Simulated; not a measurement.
Consider the formal loss of a carbene: `C=C(C)CC(C)C` → `C=C(C)C(C)C` + `[CH2]` (triplet).

Gas-phase electronic energies from the program, PBE0-D4/def2-TZVP geometries. CCSD(T)/CBS adds triple-zeta CCSD(T) − MP2 to the extrapolated MP2 energy (def2 sets, frozen cores). This one scheme is used for every species. DFT in def2-TZVPP. HSE06 is defined as in plane-wave codes. Triplets are unrestricted, without spin–orbit coupling. Each species was taken in one conformer, which may not be the lowest.

`C=C(C)CC(C)C`:

```xyz
21

C     1.010   -0.597   -2.129
C     0.541   -0.996   -0.951
C    -0.274   -2.242   -0.806
C     0.806   -0.208    0.305
C    -0.047    1.058    0.449
C     0.335    1.807    1.716
C    -1.538    0.758    0.424
H     0.804   -1.148   -3.040
H     1.620    0.296   -2.222
H    -1.236   -2.032   -0.327
H    -0.462   -2.719   -1.769
H     0.242   -2.961   -0.160
H     1.860    0.086    0.333
H     0.637   -0.844    1.183
H     0.181    1.697   -0.413
H     1.400    2.053    1.729
H    -0.228    2.739    1.810
H     0.123    1.201    2.603
H    -2.121    1.676    0.533
H    -1.836    0.285   -0.515
H    -1.815    0.090    1.246
```

`C=C(C)C(C)C`:

Cartesian coordinates in Å:
```
C -1.515 -1.377 0.679
C -0.422 -0.639 0.510
C 0.739 -0.738 1.450
C -0.315 0.331 -0.642
C 0.827 -0.030 -1.588
C -0.180 1.774 -0.162
H -2.356 -1.305 -0.002
H -1.605 -2.078 1.502
H 0.951 0.224 1.926
H 1.652 -1.038 0.927
H 0.545 -1.468 2.236
H -1.252 0.254 -1.205
H 0.823 0.629 -2.460
H 0.740 -1.060 -1.939
H 1.799 0.081 -1.100
H -0.994 2.044 0.515
H 0.765 1.933 0.364
H -0.201 2.462 -1.011
```

`[CH2]` (triplet):

Cartesian coordinates in Å:
```
C -0.228 0.153 0.027
H 0.053 -0.337 0.946
H 0.176 0.184 -0.973
```

Problem. Is it downhill or uphill in electronic energy at CCSD(T)/CBS, and by how much? (Estimate.)

Solution. Computed: Uphill: ΔE = +4.51 eV.

Problem. What do these levels give: CAM-B3LYP-D4, PBE0, r2SCAN0, HSE06, RPA@PBE/def2-TZVPP, HF/CBS(def2)? (Estimate.)

Solution. The program gave: CAM-B3LYP-D4 4.46, PBE0 4.40, r2SCAN0 4.20, HSE06 4.41, RPA@PBE/def2-TZVPP 4.33, HF/CBS(def2) 2.95 eV.

Largest T1 diagnostic among the species: 0.011.

In def2-TZVPP, CCSD(T) changes the Hartree–Fock value by +1.45 eV (the triples alone add +0.12 eV) and MP2 changes it by +1.58 eV. From BLYP to BHLYP (50 % exact exchange), in def2-TZVPP and without D4, ΔE moves by −0.03 eV.

Wall times of runs on species here (3 to 21 atoms): PBE0-D4/def2-TZVP vibrational analysis, 1.9 s on 2 threads; CAM-B3LYP-D4/def2-TZVPP single point (3 runs), 0.51 to 13 s each on 2 threads, plus one NVIDIA H100 GPU for 2 of the runs; PBE0-D4/def2-TZVPP single point (3 runs), 0.5 to 13 s each on 2 threads, plus one NVIDIA H100 GPU for 2 of the runs; PBE0-D4/def2-TZVP relaxation (3 runs), 2.4 to 42 s each on 2 threads, plus one NVIDIA H100 GPU for 2 of the runs. The processor was AMD EPYC 7R13. The hosts and some GPUs were shared with other jobs. The program was a development build.
